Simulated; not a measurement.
Neutral roentgenium, configuration [Rn] 5f14 6d10 7d1 (a chosen configuration; the ground configuration is not known). Method: Dirac Kohn-Sham, SOGGA, spin-unpolarised, spherical densities, point nucleus; open shells fill j = l - 1/2 first; computed with a radial shooting solver on a logarithmic mesh with Libxc functionals. Some entries of the table are withheld. Estimate them.

| orbital | occ. | eigenvalue (hartree) | <r^2> (bohr^2) |
|---|---|---|---|
| 1s1/2 | 2 | -6912.847 | 0.0001433 |
| 2s1/2 | 2 | -1398.569 | 0.002044 |
| 2p1/2 | 2 | -1353.854 | 0.001332 |
| 2p3/2 | 4 | -973.4692 | 0.002485 |
| 3s1/2 | 2 | -373.2808 | 0.01354 |
| 3p1/2 | 2 | -353.5599 | 0.01191 |
| 3p3/2 | 4 | -261.7411 | 0.01791 |
| 3d3/2 | 4 | -234.0931 | 0.01312 |
| 3d5/2 | 6 | -218.3238 | 0.01463 |
| 4s1/2 | 2 | -105.9012 | 0.06105 |
| 4p1/2 | 2 | -96.68387 | 0.05960 |
| 4p3/2 | 4 | -70.63006 | 0.08391 |
| 4d3/2 | 4 | -57.23420 | 0.07977 |
| 4d5/2 | 6 | -53.01426 | 0.08668 |
| 4f5/2 | 6 | -35.41697 | 0.07451 |
| 4f7/2 | 8 | -34.18077 | 0.07755 |
| 5s1/2 | 2 | -27.15901 | 0.2373 |
| 5p1/2 | 2 | -23.14967 | (1) |
| 5p3/2 | 4 | -15.74809 | (2) |
| 5d3/2 | 4 | -10.17961 | 0.3932 |
| 5d5/2 | 6 | -9.13403 | 0.4284 |
| 6s1/2 | 2 | -4.85407 | 1.006 |
| 6p1/2 | 2 | -3.46003 | (3) |
| 5f5/2 | 6 | -2.61179 | 0.6112 |
| 5f7/2 | 8 | -2.39800 | 0.6423 |
| 6p3/2 | 4 | -1.98202 | (4) |
| 6d3/2 | 4 | -0.50728 | 3.429 |
| 7s1/2 | 0 | (5) | 6.664 |
| 6d5/2 | 6 | -0.40269 | 4.054 |
| 7p1/2 | 0 | -0.23857 | 10.76 |
| 7p3/2 | 0 | -0.12946 | 21.10 |
| 7d3/2 | 1 | -0.02544 | (6) |
| 7d5/2 | 0 | -0.02463 | (7) |

Answer. 
(1) 5p1/2 <r^2> (bohr^2): 0.2479
(2) 5p3/2 <r^2> (bohr^2): 0.3463
(3) 6p1/2 <r^2> (bohr^2): 1.170
(4) 6p3/2 <r^2> (bohr^2): 1.801
(5) 7s1/2 eigenvalue (hartree): -0.49830
(6) 7d3/2 <r^2> (bohr^2): 125.6
(7) 7d5/2 <r^2> (bohr^2): 130.8

Time and hardware: the run behind this took 0.27 s on one thread of Arm Neoverse V2. The host was shared with other jobs.
